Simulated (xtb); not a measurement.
xtb input (GFN2-xTB):

```bash
xtb mol.xyz --gfn 2 --sp --chrg -1 --uhf 0
```
mol.xyz:
```
9

C     -2.33940638    -0.19896467     0.00707298
C     -1.04142932     0.21915911     0.06988788
C      0.15191927    -0.51386040    -0.11470472
C      1.41580073     0.05657221    -0.01812593
N      2.48809721     0.52295882     0.06000096
H     -3.15695068     0.49041244     0.17413273
H     -2.59840437    -1.23043960    -0.21106744
H     -0.88897031     1.27545564     0.29569869
H      0.10633907    -1.57357774    -0.34355194
```

End of the output:

```
         :::::::::::::::::::::::::::::::::::::::::::::::::::::
         ::                     SUMMARY                     ::
         :::::::::::::::::::::::::::::::::::::::::::::::::::::
         :: total energy             -13.635993361175 Eh    ::
         :: gradient norm              0.028236168187 Eh/a0 ::
         :: HOMO-LUMO gap              3.180736916136 eV    ::
         ::.................................................::
         :: SCC energy               -13.891700029979 Eh    ::
         :: -> isotropic ES            0.128828898125 Eh    ::
         :: -> anisotropic ES          0.016978602584 Eh    ::
         :: -> anisotropic XC          0.017603277980 Eh    ::
         :: -> dispersion             -0.005473623917 Eh    ::
         :: repulsion energy           0.255706668804 Eh    ::
         :: add. restraining           0.000000000000 Eh    ::
         :: total charge              -1.000000000000 e     ::
         :::::::::::::::::::::::::::::::::::::::::::::::::::::

           -------------------------------------------------
          |                Property Printout                |
           -------------------------------------------------

    * Orbital Energies and Occupations

         #    Occupation            Energy/Eh            Energy/eV
      -------------------------------------------------------------
         1        2.0000           -0.4067746             -11.0689
         2        2.0000           -0.4027962             -10.9606
         3        2.0000           -0.3769445             -10.2572
         4        2.0000           -0.3440521              -9.3621
         5        2.0000           -0.3146450              -8.5619
         6        2.0000           -0.2844683              -7.7408
         7        2.0000           -0.2665622              -7.2535
         8        2.0000           -0.2496600              -6.7936
         9        2.0000           -0.2445572              -6.6547
        10        2.0000           -0.2214049              -6.0247
        11        2.0000           -0.2091195              -5.6904
        12        2.0000           -0.1955709              -5.3218
        13        2.0000           -0.1100746              -2.9953 (HOMO)
Note: The following floating-point exceptions are signalling: IEEE_UNDERFLOW_FLAG IEEE_DENORMAL
normal termination of xtb
        14                          0.0068153               0.1855 (LUMO)
        15                          0.0213617               0.5813
        16                          0.1069332               2.9098
        17                          0.3094659               8.4210
        18                          0.3236752               8.8077
        19                          0.3682762              10.0213
        20                          0.4702830              12.7971
        21                          0.5070971              13.7988
        22                          0.6627646              18.0347
        23                          0.7755714              21.1044
        24                          1.3158082              35.8050
      -------------------------------------------------------------
                  HL-Gap            0.1168899 Eh            3.1807 eV
             Fermi-level           -0.0516296 Eh           -1.4049 eV

     #   Z          covCN         q      C6AA      α(0)
     1   6 C        2.834    -0.174    32.539     9.348
     2   6 C        2.892    -0.033    28.828     8.803
     3   6 C        2.889    -0.159    32.118     9.292
     4   6 C        1.898     0.065    29.465     8.767
     5   7 N        0.911    -0.476    32.550     8.251
     6   1 H        0.925    -0.066     4.501     3.318
     7   1 H        0.925    -0.058     4.297     3.242
     8   1 H        0.924    -0.047     4.020     3.135
     9   1 H        0.925    -0.052     4.132     3.179

 Mol. C6AA /au·bohr⁶  :       1301.179085
 Mol. C8AA /au·bohr⁸  :      30445.227090
 Mol. α(0) /au        :         57.333778

Wiberg/Mayer (AO) data.
largest (>0.10) Wiberg bond orders for each atom

 ---------------------------------------------------------------------------
     #   Z sym  total        # sym  WBO       # sym  WBO       # sym  WBO
 ---------------------------------------------------------------------------
     1   6 C    3.886 --     2 C    1.644     6 H    0.979     7 H    0.979
                             3 C    0.145
     2   6 C    3.985 --     1 C    1.644     3 C    1.308     8 H    0.967
     3   6 C    3.870 --     2 C    1.308     4 C    1.301     9 H    0.948
                             5 N    0.155     1 C    0.145
     4   6 C    3.940 --     5 N    2.565     3 C    1.301
     5   7 N    2.884 --     4 C    2.565     3 C    0.155
     6   1 H    0.995 --     1 C    0.979
     7   1 H    0.997 --     1 C    0.979
     8   1 H    0.998 --     2 C    0.967
     9   1 H    0.997 --     3 C    0.948
 ---------------------------------------------------------------------------

Topologies differ in total number of bonds
Writing topology from bond orders to xtbtopo.mol

molecular dipole:
                 x           y           z       tot (Debye)
 q only:       -0.524      -0.142      -0.020
   full:       -1.012      -0.313      -0.046       2.695
molecular quadrupole (traceless):
                xx          xy          yy          xz          yz          zz
 q only:      -16.572      -3.733       7.028      -0.247      -0.488       9.545
  q+dip:      -17.435      -4.438       9.163      -0.412       0.305       8.272
   full:      -19.061      -5.399       9.541      -0.558       0.129       9.520

           -------------------------------------------------
          | TOTAL ENERGY              -13.635993361175 Eh   |
          | GRADIENT NORM               0.028236168187 Eh/α |
          | HOMO-LUMO GAP               3.180736916136 eV   |
           -------------------------------------------------

------------------------------------------------------------------------
------------------------------------------------------------------------
 total:
 SCF:
```
